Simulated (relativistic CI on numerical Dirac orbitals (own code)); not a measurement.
**Energy levels of Bh103+**

Calculated at this level of theory: Dirac-Coulomb-Breit CI, orbitals from a KLI potential per configuration, model QED (radiative potential, 1s self-energy scaled to tabulated hydrogen-like ionisation energies), unscaled Slater integrals (own radial code, finite nucleus).

Configurations in the expansion (outside the closed core 1s2): 2s², 2s2p, 2p², 2p3s, 2p3p, 2s3s, 2s3p, 2s3d, 2s4s, 2s4p, 2s4d, 2s4f, 2s5s, 2s5p, 3s², 2s5d, 2s5f, 2s5g, 3s3p, 3p². Levels of other configurations are missing.

```tsv
No.	Configuration	Term	J	E (eV)	%	Next component (%)	Landé g	jj configuration (%)
1	2s²	¹S	0	0.0	98	1 2p² ³P		closed (98)
2	2s2p	³P°	0	317.2	100			2s 2p1/2 (100)
3	2s2p	³P°	1	357.5	68	32 ¹P°	1.213	2s 2p1/2 (100)
4	2p²	³P	0	882.4	66	32 ¹S		2p1/2^2 (98)
5	2s2p	³P°	2	9277.5	100		1.409	2s 2p3/2 (100)
6	2s2p	¹P°	1	9434.1	68	32 ³P°	1.093	2s 2p3/2 (100)
7	2p²	³P	1	9750.8	100		1.432	2p1/2 2p3/2 (100)
8	2p²	¹D	2	9761.7	66	34 ³P	1.076	2p1/2 2p3/2 (100)
9	2p²	³P	2	18758.0	66	34 ¹D	1.251	2p3/2^2 (100)
10	2p²	¹S	0	18874.3	67	33 ³P		2p3/2^2 (100)
11	2s3s	³S	1	27741.4	100		1.912	2s 3s (100)
12	2s3s	¹S	0	27815.0	99	1 2p3p ³P		2s 3s (99)
13	2s3p	³P°	1	27876.3	66	33 ¹P°	1.244	2s 3p1/2 (99)
14	2s3p	³P°	0	27884.7	100			2s 3p1/2 (100)
15	2p3s	³P°	0	28118.9	100			2p1/2 3s (100)
16	2p3s	³P°	1	28121.8	66	33 ¹P°	1.245	2p1/2 3s (99)
17	2p3p	³D	1	28183.8	74	22 ¹P	0.577	2p1/2 3p1/2 (100)
18	2p3p	³P	0	28306.3	66	33 ¹S		2p1/2 3p1/2 (99)
19	2s3p	³P°	2	30545.3	100		1.442	2s 3p3/2 (100)
20	2s3p	¹P°	1	30558.7	67	33 ³P°	1.153	2s 3p3/2 (100)
21	2s3d	³D	1	30592.5	100		0.487	2s 3d3/2 (100)
22	2s3d	³D	2	30594.3	62	38 ¹D	1.046	2s 3d3/2 (100)
23	2p3p	³D	2	30896.3	50	33 ¹D	1.108	2p1/2 3p3/2 (100)
24	2p3p	³P	1	30899.6	50	30 ³S	1.485	2p1/2 3p3/2 (100)
25	2s3d	³D	3	31171.9	100		1.285	2s 3d5/2 (100)
26	2s3d	¹D	2	31197.0	62	38 ³D	1.045	2s 3d5/2 (100)
27	2s4s	³S	1	36990.4	100		1.924	2s 4s (100)
28	2s4s	¹S	0	37016.8	100			2s 4s (100)
29	2s4p	³P°	1	37041.7	66	33 ¹P°	1.255	2s 4p1/2 (100)
30	2s4p	³P°	0	37044.8	100			2s 4p1/2 (100)
```

Energies count from the lowest computed level; ° marks odd parity. Filled j subshells are mostly left out of the jj labels.

The mean weight of the leading LS term, summed over parents, in these 30 levels is 81 %, and that of the leading jj configuration (from the same eigenvectors) 100 %, so jj coupling describes them better and the LS labels are nominal.

At this charge energies of transitions that change n are usually good to better than 1 %, and those within a shell (Δn = 0) to a few per cent.

LS names give the leading component of a level, which can be under half, so a name can repeat, a term be missing and a line seem to break the LS rules.

Run time: the calculation behind this needed 1.5 s on one thread (processor not recorded).
